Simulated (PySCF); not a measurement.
# Si3GeH13N3

Si3GeH13N3 is a molecule, neutral, singlet. The structure, one conformer, was relaxed in the gas phase by PBE0-D3(BJ)/def2-SVP. No frequency run checks that it is a minimum.

SMILES: [SiH3][NH][GeH]([NH][SiH3])[NH][SiH3]

```xyz
20

Ge   -0.749    0.081   -1.233
N    -0.516   -1.626   -0.633
Si   -0.882   -2.130    0.997
N    -1.573    0.962    0.137
Si   -0.768    2.120    1.165
N     0.926    0.799   -1.346
Si    2.363   -0.012   -0.780
H    -1.524    0.163   -2.560
H    -0.239   -2.343   -1.296
H    -0.482   -3.568    1.095
H    -0.126   -1.344    2.017
H    -2.338   -2.030    1.333
H    -2.577    0.857    0.245
H    -0.321    3.350    0.435
H     0.427    1.535    1.842
H    -1.764    2.535    2.200
H     1.047    1.677   -1.841
H     2.276   -0.373    0.667
H     2.674   -1.264   -1.541
H     3.496    0.944   -0.978
```
Atom numbers follow the order of the file, from 1.

Shieldings: GIAO PBE0/pcSseg-1. Shifts are against computed references at the same level: H TMS (σ 31.27 ppm), Si TMS (σ 352.0 ppm). Core levels by delta-SCF with SCAN, pcX-2 on the ionised atom and pcseg-1 elsewhere, spin-free X2C (2p3/2 is the spin-free 2p value less a third of a first-order spin-orbit splitting); from the vacuum level, for chosen atoms.

Give the NMR and core-level values of the distinct atoms.


| atoms | bonded to | σ (ppm) | δ (ppm) | core level (eV) |
| --- | --- | --- | --- | --- |
| Ge1 | 3 N + 1 H | 1322.6 | - | - |
| N2 N4 N6 | 1 Ge + 1 Si + 1 H | 250.3 | - | 1s 403.89 |
| Si3 Si5 Si7 | 1 N + 3 H | 407.7 | -55.8 | 2p3/2 106.75 |
| H8 | 1 Ge | 25.69 | 5.57 | - |
| H9 H13 H17 | 1 N | 31.19 | 0.07 | - |
| H10 H11 H12 | 1 Si | 26.49 | 4.77 | - |
| H14 H15 H16 | 1 Si | 26.49 | 4.78 | - |
| H18 H19 H20 | 1 Si | 26.49 | 4.78 | - |

Values are those of this one static structure, with the three H of a rotating XH3 group averaged; atoms that internal rotation interchanges would show their mean in an NMR spectrum.

By CAM-B3LYP/def2-SVPD (TDDFT singlets, Tamm-Dancoff triplets, ionisation by delta-SCF), where does absorption start, and what does vertical ionisation take?

The lowest singlet lies at 6.43 eV (f 0.014), the strongest of the first 6 at 7.09 eV (f 0.043), the lowest triplet at 6.06 eV; vertical ionisation takes 9.26 eV.

Shieldings and excitations lack spin-orbit coupling, which matters at and next to atoms heavier than Zn.

Time and hardware: 3 timed runs behind this (inputs of 20 atoms) needed 69 s to 14 min of wall time each, on one thread of Arm Neoverse N1. For example: PBE0/pcSseg-1 NMR shielding, 92 s; TDDFT CAM-B3LYP/def2-SVPD, 14 min. Each time covers all that its run computed. The hosts were shared with other jobs, which can slow a run.
